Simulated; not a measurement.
Values are calculated unless marked as measured or tabulated.
Numerical settings for the polonium ion Po+, [Hg] 6p3. Code: a radial shooting solver on a logarithmic mesh with Libxc functionals. Model: scalar-relativistic Kohn-Sham, PBE, spin-polarised, spherical densities, finite nucleus; open shells are filled with parallel spins first (spin-orbit coupling, left out, can overturn this in heavy ions); Fermi nuclear charge, rms radius 5.5628 fm. The defaults (mesh step 0.008 in ln r, mesh end at 40 bohr or more with all orbitals vanishing there, Anderson mixing 0.5 over 9 steps, residual threshold near 1e-9 with the energy settled to 1e-9 hartree or 1e-11 of itself, here a cap of 69 iterations) give E = -22185.162 hartree and 6p at -13.774 eV in 15 iterations. Run on one thread of a shared host, so times are rough (Arm Neoverse V1): 0.31 s of CPU time, 0.31 s wall, 15 iterations on 2360 mesh points. Changes against that run (0 stands for a change within the tolerance of the run):

setting,iterations,converged,E (mhartree),e(6p) (meV),CPU (s)
mesh step in ln r 0.05,15,yes,+0.106,0,0.07
mesh step in ln r 0.003,17,yes,0,0,0.87
mesh step in ln r 0.012,15,yes,0,0,0.22
residual threshold 0.01,9,yes,+0.000903,+0.965,0.23
residual threshold 1e-13,35,yes,0,0,0.46
mixing 0.01,31,yes,0,0,0.54
"linear mixing, mixing 0.5",30,yes,0,0,0.51
"linear mixing, mixing 1",69,no,+4.67e+05,-9.36e+05,4.2
mixing history 2,20,yes,0,0,0.38
iteration cap 5,5,no,+7.14,+28.7,0.13

No run marked as converged misses the energy by more than 1 mhartree. A mesh that ends early acts as a hard wall.
